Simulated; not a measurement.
Program: an electronic-structure code.

Input:

```yaml
crystal:
  periodic: [false, false, false]
  atoms:
    - { symbol: O, position_ang: [-1.564358, 2.345942, 1.381075] }
    - { symbol: Si, position_ang: [-0.835452, 0.788129, 1.25709] }
    - { symbol: Si, position_ang: [0.182147, 0.373268, -0.732382] }
    - { symbol: Si, position_ang: [1.214377, -1.638581, -0.723777] }
    - { symbol: Cl, position_ang: [2.098689, -2.050208, -2.606582] }
    - { symbol: H, position_ang: [-2.324717, 2.320411, 0.694947] }
    - { symbol: H, position_ang: [0.138422, 0.753209, 2.324971] }
    - { symbol: H, position_ang: [-1.805801, -0.26526, 1.5064] }
    - { symbol: H, position_ang: [1.163992, 1.389926, -1.035788] }
    - { symbol: H, position_ang: [-0.783894, 0.381457, -1.808585] }
    - { symbol: H, position_ang: [0.304495, -2.736117, -0.467563] }
    - { symbol: H, position_ang: [2.289, -1.717278, 0.244093] }
basis:
  gaussian: { orbitals: STO-3G }
hamiltonian:
  xc: b3lyp
  dispersion: d4
neb:
  order_check: false
  images: 5
  f_tol: 0.05
  max_iterations: 8
  spring: { min: 2.0, max: 10.0 }
  final_atoms:
    - { symbol: O, position_ang: [-1.27554183, 1.99750255, 1.30056153] }
    - { symbol: Si, position_ang: [-1.50833163, 0.02381571, 1.10798863] }
    - { symbol: Si, position_ang: [-0.12077777, 0.0491258, -0.75685175] }
    - { symbol: Si, position_ang: [1.35085616, -1.66487794, -0.81146036] }
    - { symbol: Cl, position_ang: [2.53003408, -1.6868174, -2.58655575] }
    - { symbol: H, position_ang: [-2.08089872, 2.46014036, 0.88159909] }
    - { symbol: H, position_ang: [-0.33019399, -0.10213976, 2.00826478] }
    - { symbol: H, position_ang: [-1.39677902, 2.24175815, 2.28241112] }
    - { symbol: H, position_ang: [0.6869905, 1.25092389, -0.86268376] }
    - { symbol: H, position_ang: [-0.82656816, -0.01193125, -2.02097383] }
    - { symbol: H, position_ang: [0.72867578, -2.97359742, -0.77487254] }
    - { symbol: H, position_ang: [2.3194346, -1.63900469, 0.26647184] }
  initial_path: idpp
  optimiser: bfgs
```

Run as:

```bash
$ dft run input.yaml --threads 1 --pin off --max-ram 2048MiB --backend cpu --events-out ev --progress --plain --runs-dir out
```

Question: Does this input run?

Answer: The program refused the input.

```
Error: YAML parse error: error: line 41 column 14: unknown variant `bfgs`, expected one of quadratic_models, fire, lbfgs
  --> <input>:41:14
   |
39 |     - { symbol: H, position_ang: [2.3194346, -1.63900469, 0.26647184] }
40 |   initial_path: idpp
41 |   optimiser: bfgs
   |              ^ unknown variant `bfgs`, expected one of quadratic_models, fire, lbfgs
```

Time and hardware: the B3LYP-D4/STO-3G path search behind this (12 atoms in its input) lasted 0.04 s of wall time on one thread of Intel Xeon at 2.7 GHz. The host was shared with other jobs. The program was a development build.
